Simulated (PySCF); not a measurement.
Isomers of C5H9BF2, from PBE0-D3(BJ)/def2-SVP geometry optimisation, gas phase in PySCF. One conformer each, no zero-point energy, no frequencies.

Task: Which is lower in electronic energy at this level?
A. `[CH2:1]=[C:2]([CH3:3])[CH2:4][CH2:5][B:6]([F:7])[F:8]` with C1–C2–C4–C5 4°, C2–C4–C5–B6 60°, C4–C5–B6–F7 42°: A = 3473, B = 1146, C = 1101 MHz, dipole 2.06 D
B. `[F:1][B:2]([F:3])[CH2:4][CH2:5][CH:6]1[CH2:7][CH2:8]1` with F1–B2–C4–C5 -3°, B2–C4–C5–C6 -179°, C4–C5–C6–C7 82°: A = 5521, B = 794.6, C = 733.8 MHz, dipole 1.60 D

Result: A. That is `C=C(C)CCB(F)F`, 4.4 kcal/mol below the other.

```
       SMILES                                          mapped SMILES      E (Eh)  relative (kcal/mol)  relative (kJ/mol)  dipole (D)
C=C(C)CCB(F)F  [CH2:1]=[C:2]([CH3:3])[CH2:4][CH2:5][B:6]([F:7])[F:8]  -419.84006                  0.0                0.0        2.06
 FB(F)CCC1CC1  [F:1][B:2]([F:3])[CH2:4][CH2:5][CH:6]1[CH2:7][CH2:8]1  -419.83301                  4.4               18.5        1.60
```

As drawn, the lower has a C=C bond outside aromatic rings, which the higher lacks; the higher has a three-membered ring, which the lower lacks.

Of two timed runs behind this (PBE0-D3(BJ)/def2-SVP geometry optimisation; inputs of 17 atoms), the shorter took 81 s of wall time and the longer 1.9 min, on one thread of Arm Neoverse V2. The hosts were shared, so the times are rough.
